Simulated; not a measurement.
GaMe2(AsH2) (C2H8AsGa). The state is a singlet with charge 0. Geometry PBE-D4/def2-SVP, basis def2-TZVP.

```tsv
run	HOMO (eV)	LUMO (eV)
A	-5.85	-2.01
B	-5.94	-1.55
C	-6.70	-0.99
D	-5.69	-1.77
E	-8.92	1.85
F	-5.64	-1.65
```

Task: The runs used HF, LDA (SPW92), PBE, PBE0, r2SCAN, revPBE. Estimate which is which.

Result: A LDA (SPW92) (0 % exact exchange); B r2SCAN (0 % exact exchange); C PBE0 (25 % exact exchange); D PBE (0 % exact exchange); E HF (100 % exact exchange); F revPBE (0 % exact exchange). Exact exchange lowers occupied and raises empty levels; among semilocal functionals meta-GGAs tend to open the gap a little, and such runs are hard to tell apart. The gap grows from 3.83 eV (LDA (SPW92)) to 10.77 eV (HF).

Cost: 6 timed runs behind this (inputs of 12 atoms) needed 1.6 to 5.5 s of wall time each (median 3.6 s), on 2 threads of AMD EPYC 7R13. Among them: PBE-D4/def2-TZVP single point, 2.6 s. The hosts were shared, and the program was a development build.
